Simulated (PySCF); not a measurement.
This quartet lies 0.39 eV below the relaxed doublet at the level B3LYP-D3(BJ)/def2-TZVP // PBE-D3(BJ)/def2-SVP (PySCF); other levels give the other order.

Cartesian coordinates (Å):
```xyz
13

Co     0.0000     0.0000     0.0000
C      1.6936     1.7457    -0.0895
N      0.6109     1.7382    -0.8604
N      1.7596     0.7057     0.7354
H      2.4709     2.5472    -0.1304
H      0.4874     2.5061    -1.5227
H      2.5638     0.6396     1.3619
C     -1.6936    -1.7457     0.0891
N     -0.6319    -1.7982    -0.7087
N     -1.7386    -0.6457     0.8337
H     -2.4709    -2.5472     0.1302
H     -0.5253    -2.6145    -1.3136
H     -2.5259    -0.5312     1.4746
```
Charge 0, spin multiplicity 4.

Problem. What highest occupied spin orbital, charge on the central atom (meta-Löwdin) and spin population on the central atom (Mulliken) does TPSSh-D3(BJ)/def2-TZVP // PBE-D3(BJ)/def2-SVP (PySCF) give?

Solution. 
```yaml
highest_occupied_spin_orbital: -5.44 eV
charge on the central atom (meta-Löwdin): 1.06 e
spin population on the central atom (Mulliken): 2.73
```
